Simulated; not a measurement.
## Reading a saddle point

A first-order saddle point of CH₈N₂Si, singlet, PBE0-D4/def2-TZVP, with one imaginary mode of 986i cm⁻¹:

```xyz
12
angstrom
Si 0.0912 0.7507 0.7995
N 1.5818 -0.3601 0.9348
N -0.3372 -0.2021 -0.4686
C -1.3991 -0.2930 -1.4200
H 0.9764 -0.7792 0.0269
H 0.6358 2.1396 0.6584
H -0.5819 0.7050 2.1371
H 1.6495 -0.9815 1.7317
H 2.4920 0.0237 0.7107
H -1.4088 0.5358 -2.1434
H -1.3020 -1.2134 -2.0071
H -2.3977 -0.3253 -0.9603
```

Basis: def2-TZVPP and def2-QZVPP; cores frozen in the correlated methods. Extrapolation: Hartree–Fock as exp(−7.88 √X), correlation as X^−2.97.

Problem. Which contacts change along the imaginary mode, and what lies on either side? (Judge from chemistry; the calculation decides.)

Solution. By the calculation: The step is CH₈N₂Si ([CH3][NH][SiH2][NH2]) → CH₅NSi ([CH3][N][SiH2]) + NH₃ (still joined by a long Si–N bond), with the molecules in contact on both sides. Shortening one way: N2–H5; lengthening the same way: Si1–N2, N3–H5.
```tsv
pair	one side (Å)	saddle (Å)	other side (Å)
N2–H5	2.96	1.17	1.03
Si1–N2	1.71	1.86	1.93
N3–H5	1.01	1.52	2.22
```

Problem. Which side is lower, and how far does the saddle lie above each? (Judge from chemistry; the value comes from the calculation.)

Solution. Computed: The side with Si1–N2, N3–H5 short is lower by 205.7 kJ/mol; the saddle lies 224.8 kJ/mol above it and 19.1 kJ/mol above the other (CCSD(T) at an estimated basis limit (MP2 extrapolated from triple and quadruple zeta, plus CCSD(T) − MP2 in triple zeta); electronic energies).

The T1 diagnostic stays at or below 0.015.

Labels in which every atom is bracketed show which atoms are joined, not bond orders.

For scale, one of the runs: CCSD(T)/def2-TZVPP, 247 basis functions, launched by `dft run in.yaml --threads 4 --pin off --events-out ev --progress --plain --max-ram 9574MiB`. Hardware: 4 CPU threads of an Arm Neoverse V2, shared host. Wall time 110 s; peak host memory 5.1 GiB.
